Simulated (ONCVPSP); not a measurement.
## lawrencium (Lr): one change to an ONCV potential, before and after

```json
{
  "Element": "lawrencium",
  "Generator": "ONCVPSP 4.0.1",
  "Type": "optimised norm-conserving Vanderbilt (ONCV)",
  "Functional": "LDA (Perdew-Wang 92)",
  "Relativity": "scalar-relativistic",
  "Frozen core": "[Xe] 4f14 5d10",
  "Valence charge": "25",
  "Reference configuration": "5f14 6s2 6p6 7s2 7p1",
  "Partial waves": "6s+7s: rc 2.10 bohr, ncon 4, nbas 8, qcut 4.4 1/bohr, 2 projectors; 6p+7p: rc 1.95 bohr, ncon 4, nbas 7, qcut 6.5 1/bohr, 2 projectors; d scattering state at 0.11 Ha: rc 1.60 bohr, ncon 4, nbas 8, qcut 6.7 1/bohr, 2 projectors, debl 2.5 Ha; 5f: rc 0.80 bohr, ncon 4, nbas 8, qcut 15 1/bohr, 1 projector",
  "Local potential": "polynomial inside 0.70 bohr (lpopt 5, dvloc0 0 Ha)",
  "Core correction": "Teter function, fcfact 3.75, rcfact 1.05"
}
```

In the d channel the program set the typed energies aside and used 0.050, 2.550 Ha.

All-electron outer shells of the reference configuration (LDA (PZ), scalar-relativistic, ld1.x):

```
shell  level (eV)  outermost node (bohr)  outermost maximum (bohr)
   5d     -160.58                   0.36                      0.64
   6s      -73.99                   0.62                      1.07
   6p      -32.61                   0.72                      1.32
   5f      -14.47                   0.35                      0.76
   7s       -6.82                   1.40                      2.79
   7p       -1.99                   1.84                      4.22
```

Change: non-relativistic.

Cutoffs: the cutoffs (Ha) at which the residual kinetic energy of the hardest occupied pseudo-wave falls to 1 and 0.1 mHa per electron; they do not see the model core or the augmentation charge, which bear on the density cutoff. Errors are all-electron minus pseudo energies relative to the spin-unpolarised reference configuration.

Question: How do hardness, ghosts and transferability respond?

Answer: The potential gets neither clearly harder nor softer (114 Ha and 374 Ha → 116 Ha and 378 Ha); both files keep a bound ghost (d, p, s); the lowest positive-energy flag moves from s at 1.6 eV to none; the number of tests with a reliable result goes from 3 to 4; of the 3 tests that both files solve, the error grows in 0 and shrinks in 3 by more than 15 % and 0.3 meV (median size 10.4 → 0.2 meV).

```csv
quantity,base,changed
"cutoff, loose",114 Ha,116 Ha
"cutoff, tight",374 Ha,378 Ha
loose cutoff by channel,"s 8.2 Ha, p 15 Ha, f 114 Ha","s 9.2 Ha, p 16 Ha, f 116 Ha"
bound ghosts,"s, p, d","s, p, d"
GHOST(+) flags under 300 eV,s at 1.6 eV,none
tests with a reliable result,3 of 4,4 of 4
"error for 5f14 6s2 6p6 7s2 7p0, meV [ΔE 3.98 → 4.40 eV]",-2.6,0.0
"error for 5f14 6s2 6p6 7s1 7p0, meV [ΔE 19.15 → 17.07 eV]",-10,-0.2
"error for 5f14 6s2 6p5 7s2 7p1, meV [ΔE 38.00 → 35.63 eV]",-76,-7.2
s: phases at 2.13 bohr within 0.05 rad from the reference energy up to (Ha; the scan ends near 5),0.0,to the end of the scan
p: phases at 1.99 bohr within 0.05 rad from the reference energy up to (Ha; the scan ends near 5),to the end of the scan,2.6
d: phases at 1.62 bohr within 0.05 rad from the reference energy up to (Ha; the scan ends near 5),to the end of the scan,to the end of the scan
f: phases at 0.81 bohr within 0.05 rad from the reference energy up to (Ha; the scan ends near 5),to the end of the scan,to the end of the scan
"rms error of d²Exc/dni dnj with the model core, mHa",2.48,2.38
```

 A true bound ghost makes a file unfit for plane-wave use even where its test errors are small: the radial tests pick states by their node count and pass the ghost by.

Timing: of two timed runs behind this, the shorter took 6.5 s of wall time and the longer 7 s, on one thread (processor not recorded).
